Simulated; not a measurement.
All-electron atom: Sr I in [Kr] 5s2.

Method: scalar-relativistic Kohn-Sham, PBE, spin-polarised, spherical densities, point nucleus; computed with a radial shooting solver on a logarithmic mesh with Libxc functionals.

Energy parts (hartree):
| part | energy |
|---|---|
| total | -3179.49289 |
| kinetic | 3260.52956 |
| electron-nucleus | -7657.17519 |
| Hartree | 1322.07265 |
| exchange-correlation | -104.91991 |

Orbitals (lengths in bohr, moments of r in powers of bohr; <r^-3> diverges for s and p1/2):
| orbital | occ. | eigenvalue (hartree) | <r^2> | <1/r> | <r^-3> |
|---|---|---|---|---|---|
| 1s | 2 | -585.6893 | 0.002067 | 39.00 | - |
| 2s | 2 | -79.30606 | 0.03507 | 8.703 | - |
| 2p | 6 | -70.46651 | 0.02766 | 8.497 | 1803 |
| 3s | 2 | -12.26617 | 0.2779 | 2.917 | - |
| 3p | 6 | -9.41347 | 0.2901 | 2.762 | 278.9 |
| 3d | 10 | -4.70447 | 0.3028 | 2.507 | 35.24 |
| 4s | 2 | -1.50306 | 2.094 | 0.9896 | - |
| 4p | 6 | -0.83870 | 2.834 | 0.8474 | 30.94 |
| 5s | 2 | -0.12959 | 21.40 | 0.2924 | - |

The highest occupied level is 5s at -3.526 eV. The density falls to 0.001 e/bohr^3 at r = 5.26 bohr.

Timing: the run behind this took 0.25 s of wall time on one thread (processor not recorded).
